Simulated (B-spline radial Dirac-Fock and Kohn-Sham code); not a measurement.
Level of theory: relaxed Dirac-Fock hole states (ΔSCF) with Breit and QED corrections and a finite nucleus; an atomic code on a B-spline grid. Correlation and solid-state effects are left out.

Q: Identify the element and charge state from the binding energies below (tabulated ground configuration; the least bound level is included).

```
level  binding energy (eV)
   1s             119274.4
   2s              25381.3
2p1/2              24579.6
   3s               8980.4
3p1/2               8627.0
   4s               4365.5
   4p               4010.1
```

A: U⁶⁰⁺: Z = 92 with 32 electrons, [Ar] 3d10 4s2 4p2. The hydrogen-like estimate √(E/Ry) = 93.6 for the K level lies 1.6 above Z (screening lowers it, relativity raises it); the outermost level, at 4010.1 eV, points to the charge.

Values without a named source are computed, but for edge energies of neutral atoms, which are taken from tables.
